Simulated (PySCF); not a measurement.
**Löwdin shares of the frontier orbitals**

Compound: C₉H₁₀O₂.
SMILES with atom numbers: `[CH3:1][O:2][c:3]1[cH:4][cH:5][c:6]([C:7]([CH3:8])=[O:9])[cH:10][cH:11]1` (hydrogens: H12, H13, H14 on C1; H15 on C4; H16 on C5; H17, H18, H19 on C8; H20 on C10; H21 on C11)

Cartesian coordinates in Å at the PBE0-D3(BJ)/def2-SVP level; atoms count from 1:
```
atom  x, y, z in Å
C1     3.8429   -0.2581    0.2463
O2     2.7341   -1.0747   -0.0155
C3     1.5019   -0.5450    0.0459
C4     0.4383   -1.4186   -0.2273
C5    -0.8677   -0.9598   -0.1882
C6    -1.1518    0.3799    0.1224
C7    -2.5334    0.9360    0.1781
C8    -3.6946    0.0095   -0.0933
O9    -2.7214    2.1067    0.4360
C10   -0.0821    1.2403    0.3915
C11    1.2335    0.7962    0.3576
H12    4.7310   -0.8947    0.1479
H13    3.9172    0.5739   -0.4755
H14    3.8129    0.1578    1.2684
H15    0.6723   -2.4569   -0.4687
H16   -1.6769   -1.6602   -0.4047
H17   -3.6295   -0.4145   -1.1074
H18   -4.6277    0.5767    0.0051
H19   -3.7005   -0.8336    0.6146
H20   -0.3161    2.2801    0.6305
H21    2.0428    1.4943    0.5726
```

Computed with TDDFT PBE0/def2-SVPD, vertical, gas phase, core orbitals frozen in the response (PySCF 2.14.0, density-fitted response routines).

Kohn–Sham orbitals with the atoms that hold most of them (Löwdin shares over 4%, at most four atoms; ? is withheld):

| orbital | ε (eV) | atoms |
| --- | --- | --- |
| HOMO-3 | -9.41 | O2 23%, O9 15%, C6 10%, C5 9% |
| HOMO-2 | -7.69 | C11 24%, C5 21%, C10 18%, C4 18% |
| HOMO-1 | -7.23 | ? |
| HOMO | -6.80 | O2 19%, C6 18%, C3 13%, C4 13% |
| LUMO | ? | ? |
| LUMO+1 | -0.54 | C5 20%, C4 18%, C11 17%, C10 17% |
| LUMO+2 | 0.57 | C1 24%, H14 9%, H13 9%, H21 8% |

Problem. Give the leading atoms of the HOMO-1.

Solution. O9 (bonded to C) 64%; C7 (bonded to 2 C and O) 11%; C8 (bonded to C and 3 H) 10%; C6 (bonded to 3 C) 8%. By element: oxygen 64% or more, carbon 29% or more.

Problem. Which atoms hold the LUMO, and with what shares?

Solution. C7 (bonded to 2 C and O) 20%; O9 (bonded to C) 19%; C3 (bonded to 2 C and O) 11%; C6 (bonded to 3 C) 10%. By element: carbon 42% or more, oxygen 19% or more.

Problem. What is the LUMO energy, and the HOMO–LUMO gap?

Solution. ε(LUMO) = -1.43 eV; the gap is 5.37 eV (0.1974 hartree).

Problem. The HOMO–LUMO gap is 5.37 eV. Where does the response calculation put the lowest singlet, and from which orbitals?

Solution. S1 is at 3.92 eV (f = 0.0001), 1.45 eV below the gap, made of HOMO-1→LUMO (95%). Its leading pair isn't HOMO and LUMO; the energies of that pair differ by 5.80 eV. Without the coupling terms of the response equations the lowest excitation would equal the gap.

Problem. One configuration dominates each of S1, S2, S4 and S7. Which, and how do the shares of the two leading atoms of either orbital change from the occupied to the empty one?

Solution. 
- S1 (3.92 eV, f 0.0001), HOMO-1→LUMO (95%): O9 64% → 19%, C7 11% → 20%
- S2 (4.80 eV, f 0.369), HOMO→LUMO (95%): O2 19% → at most 11%, C6 18% → 10%, C7 at most 13% → 20%, O9 at most 13% → 19%
- S4 (5.60 eV, f 0.0001), HOMO-1→LUMO+1 (99%): O9 64% → at most 17%, C7 11% → at most 17%, C5 at most 8% → 20%, C4 at most 8% → 18%
- S7 (6.66 eV, f 0.351), HOMO-2→LUMO+1 (76%): C11 24% → 17%, C5 21% → 20%, C4 18% → 18%

One conformer stands for the species.

Cost: the TDDFT PBE0/def2-SVPD run behind this (21 atoms in its input) took 46 s of wall time on 2 threads of Intel Xeon 6975P-C, with a peak memory of 1.8 GiB. The host was shared, so the time is rough.
